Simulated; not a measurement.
Reactions of `[AuH]`.

Gas-phase electronic energies from the program, PBE0-D4/def2-TZVP geometries. CBS: MP2 limit from def2 TZ/QZ plus the TZ coupled-cluster correction, frozen cores. This one scheme is used for every species, atoms too. Functionals use def2-TZVPP. B3LYP here is the variant with VWN-RPA as its local correlation; programs differ in this. Open shells (•) are unrestricted, without spin–orbit coupling. def2 core potentials past Kr. Bonds to Au, Br, Ga, Sn, Zn are less sure, by a few kJ/mol each and by 10 to 20 or more in all where they break to atoms, as the def2 sets lack core-valence functions. Scalar relativity is left out up to krypton. Each species was taken in one conformer, which may not be the lowest.

```tsv
reaction	B3LYP-D4 (eV)	B2PLYP (eV)	HF/CBS(def2) (eV)	CCSD(T)/CBS(def2) (eV)
`[AuH]` + `FC1=[CH][SnH2][CH2]1` → `[F][Au]` + `C1=[CH][SnH2][CH2]1`	0.81	0.84	0.40	0.88
`[AuH]` + `[OH][Ga]([Cl])[Br]` → `[Br][Au]` + `[OH][GaH][Cl]`	0.70	0.73	0.25	0.76
`[AuH]` + `[CH3]`• → Au• + CH₄	-1.75	-1.75	-1.99	-1.58
`[AuH]` + `C[O][Zn][O][SiH3]` → `C[O][Au]` + `[SiH3][O][ZnH]`	1.27	1.34	1.39	1.48
```

Largest T1 diagnostic: 0.033, for `C[O][Au]`, so its coupled-cluster energy is less sure.

Wall times of runs on species here: PBE0-D4/def2-TZVP vibrational analysis (10 runs), 1.7 to 61 s each. They ran on 2 to 4 threads of AMD EPYC 7R13 (where recorded), plus one NVIDIA H100 GPU for one of the runs. Some shared hosts and GPUs; development build.
